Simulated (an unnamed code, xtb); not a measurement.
## Two isomers of C5H3FN2

Structure I: `N#Cc1cc[nH]c1F`, a singlet. Structure II: `N#Cc1c[nH]cc1F`, a singlet. Both are isolated molecules in the gas phase, relaxed with B3LYP/def2-SVP.

Quicker runs give these differences E(II) − E(I): GFN2-xTB +1.09 kcal/mol; HF/STO-3G +2.33 kcal/mol (at GFN2-xTB geometries); r2SCAN-D4/def2-SVP +1.31 kcal/mol (at GFN2-xTB geometries).

Problem. Estimate E(II) − E(I) at the level CCSD(T)/def2-SVP + ΔMP2/def2-TZVPP.

Solution. Too close to call at this level: CCSD(T)/def2-SVP + ΔMP2/def2-TZVPP gives E(II) − E(I) = +0.94 kcal/mol.

How the difference moves with the method:

```
                             level        geometry  E(II) − E(I) (kcal/mol)  departure from the last row (kcal/mol)  job, with rough time for the two
                          GFN2-xTB        GFN2-xTB                     +1.09                                   +0.14                      optimisation
                         HF/STO-3G        GFN2-xTB                     +2.33                                   +1.39              single point, 0.63 s
                r2SCAN-D4/def2-SVP        GFN2-xTB                     +1.31                                   +0.36               single point, 3.6 s
                    B3LYP/def2-SVP  B3LYP/def2-SVP                     +1.13                                   +0.18                optimisation, 46 s
                       HF/def2-SVP  B3LYP/def2-SVP                     +2.23                                   +1.28           part of the CCSD(T) run
                      MP2/def2-SVP  B3LYP/def2-SVP                     +1.45                                   +0.51           part of the CCSD(T) run
                  CCSD(T)/def2-SVP  B3LYP/def2-SVP                     +1.47                                   +0.53                      single point
CCSD(T)/def2-SVP + ΔMP2/def2-TZVPP  B3LYP/def2-SVP                     +0.94                                                        single point, 85 s
```

As drawn, both hold the same kinds of bond in the same numbers.

The largest departure from CCSD(T)/def2-SVP + ΔMP2/def2-TZVPP is that of HF/STO-3G, 1.39 kcal/mol. The last row adds to CCSD(T) the change of the MP2 difference between the two basis sets, here −0.53 kcal/mol.

With thermal terms from frequencies at re-optimised GFN2-xTB minima (ideal gas, soft modes damped towards free rotors, one conformer each, 298.15 K, 1 atm): the zero-point term adds +0.02 kcal/mol; ΔH is +0.95 and ΔG +0.97 kcal/mol.

The correlated steps freeze 8 core orbitals. Run with the unnamed code, xtb 6.7.1; the last row on 2 threads of Intel(R) Xeon(R) Processor @ 2.70GHz on a shared host.

Wall time of the runs with 11 atoms in the input: unnamed code (10 runs), 0.31 to 29 s each. They ran on 2 threads of Intel Xeon at 2.7 GHz. The times give a sense of scale. The machines were shared, so the times are rough. The unnamed code was a development build.
